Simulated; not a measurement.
`C[SiH](C)[SiH2]F` + `BOC#N` → `BO[SiH2]F` + `C[SiH](C)C#N` at 500 K and 1 bar (redistribution).

Calculated with an electronic-structure code (gas phase, PBE0-D4/def2-TZVP geometries, no zero-point term in ΔE). CBS: MP2 limit from def2 TZ/QZ plus the TZ coupled-cluster correction, frozen cores. One conformer a species, not always the lowest.

```csv
species,CCSD(T)/CBS energy (Eh),H − E (kJ/mol),S (J/(mol·K))
`C[SiH](C)[SiH2]F`,-759.55313,328.5,472.9
`BOC#N`,-193.90056,118.5,310.8
`BO[SiH2]F`,-491.38453,158.5,364.5
`C[SiH](C)C#N`,-462.17463,289.1,420.7
```

H − E and S are ideal-gas, rigid-rotor, harmonic terms from PBE0-D4/def2-TZVP, for one conformer and one mirror image of each species. 1 Eh = 2625.50 kJ/mol, R = 8.31446 J/(mol·K).

Problem. By hand: ΔE, ΔH, ΔS and ΔG.

Solution. ΔE = (-491.38453) + (-462.17463) − (-759.55313) − (-193.90056) = -0.10547 Eh = -276.9 kJ/mol. Δ(H − E) = 158.5 + 289.1 − 328.5 − 118.5 = 0.6, so ΔH = -276.3 kJ/mol. ΔS = 364.5 + 420.7 − 472.9 − 310.8 = 1.5 J/(mol·K). ΔG = -276.3 − 500 × (1.5)/1000 = -277.1 kJ/mol.

Problem. By hand: the equilibrium constant, and the temperature at which ΔG would vanish if ΔH and ΔS stayed fixed.

Solution. log₁₀ K = −ΔG/(RT ln 10) = 28.9. ΔH and −TΔS have one sign here, so there is no such temperature. One of them is within its doubt of zero, so this could turn.

The number of gas molecules stays the same, so ΔS is small and ΔH decides. A doubt of 5 kJ/mol in ΔE shifts log₁₀ K by 0.5 here. Other conformers and mirror images would add mixing entropy, several J/(mol·K) or more a flexible species. Modes under 60 cm⁻¹, often nearly free rotors, make the harmonic entropy too high. These are equilibria of isolated gas molecules and say nothing of rates. Largest T1 diagnostic: 0.016 (customary marks: 0.02 for closed shells, 0.045 for open ones).

Wall times of runs on species here (6 to 14 atoms): PBE0-D4/def2-TZVP relaxation (4 runs), 15 to 58 s each; PBE0-D4/def2-TZVP vibrational analysis (4 runs), 47 s to 6.3 min each. They ran on 2 to 4 threads of Arm Neoverse N1 or Arm Neoverse V1 (where recorded). Some hosts were shared with other jobs. The program was a development build.
